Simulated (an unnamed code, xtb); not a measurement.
**Ranking isomers of C3H8GeS2**

3 gas-phase structures of C3H8GeS2, from a drawn sample of its isomers (lower ones may exist). Each was relaxed with GFN2-xTB; where two conformers were screened, the lower at r2SCAN-D4/def2-SVP is listed:

A. `[CH3][GeH]1[S]CC[S]1`, a singlet
B. `CC(=S)[CH2][GeH2][SH]`, a singlet
C. `C[C@@H]1C[S][GeH2][S]1`, a singlet

**Question.** Which do you expect lowest at r2SCAN-D4/def2-SVP, and how would the others follow?

**Answer.** Calculated order at r2SCAN-D4/def2-SVP: A (0.000), C (0.230), B (1.292) eV.

Energies above the lowest of each column, in eV; the last columns are at PBE0-D3(BJ)/def2-SVP geometries:

| structure | GFN2-xTB | HF/STO-3G | r2SCAN-D4/def2-SVP | PBE0-D3(BJ)/def2-SVP | CCSD(T)/def2-SVP + ΔMP2/def2-TZVPP |
| --- | --- | --- | --- | --- | --- |
| A | 0.232 | 0.000 | 0.000 | 0.000 | 0.000 |
| C | 0.000 | 0.279 | 0.230 | 0.228 | 0.334 |
| B | 1.456 | 2.954 | 1.292 | 1.377 | 1.352 |

CCSD(T)/def2-SVP + ΔMP2/def2-TZVPP puts A lowest; GFN2-xTB picks C. Flexible structures stand in one conformer each, not always the lowest. The ΔMP2 step shifts differences by up to 0.234 eV, which makes them less sure. ΔMP2 is the change of the MP2 energy from the smaller to the larger basis.

Programs: unnamed code, xtb 6.7.1.

Wall time of the runs with 14 atoms in the input: unnamed code (15 runs), 0.83 to 96 s each. They ran on 2 threads of Intel Xeon at 2.7 GHz. The hosts were shared, so the times are rough. The unnamed code was a development build.
